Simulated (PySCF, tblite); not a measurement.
Isomers of [C7H16PSi]+ (charge +1). Computed with GFN2-xTB (tblite): harmonic, unscaled wavenumbers at the GFN2-xTB geometry, gas phase. Against measured fundamentals such values can be off by several per cent, at times by over 20. Modes of hydrogen on phosphorus and silicon can be 10 to 20 % off. One conformer each.

Electronic energies: PBE0/pcSseg-1 single points on the GFN2-xTB geometries (PySCF, gas phase).

```tsv
SMILES	electronic energy, lowest = 0 (kJ/mol)
CC[P@@+]1(C)CC=C([SiH3])C1	1.5
C=C[Si@H]1CC[P@@H+](C)CC1	0.0
CC(C)(C)C1=C[P@@H+]1C[SiH3]	214.4
C=C[P@@H+]1CC[C@@H](C)[C@H]1[SiH3]	78.6
```

Q: How do GFN2-xTB zero-point energies change the relative energies?

A: 
| SMILES | ZPE (kJ/mol) | of it from modes above 1550 cm⁻¹ | electronic (kJ/mol) | with ZPE, lowest = 0 (kJ/mol) | lowest mode (cm⁻¹) | rings |
| --- | --- | --- | --- | --- | --- | --- |
| C=C[Si@H]1CC[P@@H+](C)CC1 | 541.7 | 288.5 | 0.0 | 9.3 | 43 | 1 |
| CC[P@@+]1(C)CC=C([SiH3])C1 | 530.8 | 284.4 | 1.5 | 0.0 | 10 | 1 |
| C=C[P@@H+]1CC[C@@H](C)[C@H]1[SiH3] | 533.7 | 281.4 | 78.6 | 80.0 | 54 | 1 |
| CC(C)(C)C1=C[P@@H+]1C[SiH3] | 524.4 | 284.0 | 214.4 | 206.5 | 26 | 1 |

The zero-point energies span 17.3 kJ/mol, from `CC(C)(C)C1=C[P@@H+]1C[SiH3]` to `C=C[Si@H]1CC[P@@H+](C)CC1`. With it `CC[P@@+]1(C)CC=C([SiH3])C1` becomes the lowest.

Q: And how do the electronic energies of GFN2-xTB itself compare?

A: `C=C[Si@H]1CC[P@@H+](C)CC1` 102.7; `CC[P@@+]1(C)CC=C([SiH3])C1` 0.0; `C=C[P@@H+]1CC[C@@H](C)[C@H]1[SiH3]` 42.7; `CC(C)(C)C1=C[P@@H+]1C[SiH3]` 216.9 kJ/mol, lowest = 0. Against the energies above, taken from the same isomer `C=C[Si@H]1CC[P@@H+](C)CC1`, the largest difference is 138.6 kJ/mol.

Q: What do entropy and thermal enthalpy add at 298.15 K and 1 bar (rigid rotor, harmonic oscillator, one conformer each)?

A: 
| SMILES | point group | symmetry number | S (J/(mol K)) | H − H(0) (kJ/mol) | ZPE + H − H(0) − TS (kJ/mol) |
| --- | --- | --- | --- | --- | --- |
| C=C[Si@H]1CC[P@@H+](C)CC1 | C1 | 1 | 456.3 | 35.13 | 440.7 |
| C=C[P@@H+]1CC[C@@H](C)[C@H]1[SiH3] | C1 | 1 | 450.7 | 34.65 | 434.0 |
| CC(C)(C)C1=C[P@@H+]1C[SiH3] | C1 | 1 | 499.9 | 39.68 | 415.0 |

Not tabulated: `CC[P@@+]1(C)CC=C([SiH3])C1` (lowest mode only 10 cm⁻¹).

Wall-clock times with 25 atoms in the input, where recorded: PBE0/pcSseg-1 NMR shielding in PySCF (4 runs), 50 s to 2.5 min each. They ran on one thread of Arm Neoverse V1 or Arm Neoverse V2 (where recorded). The times give a sense of scale. Some hosts were shared with other jobs, which can slow a run.
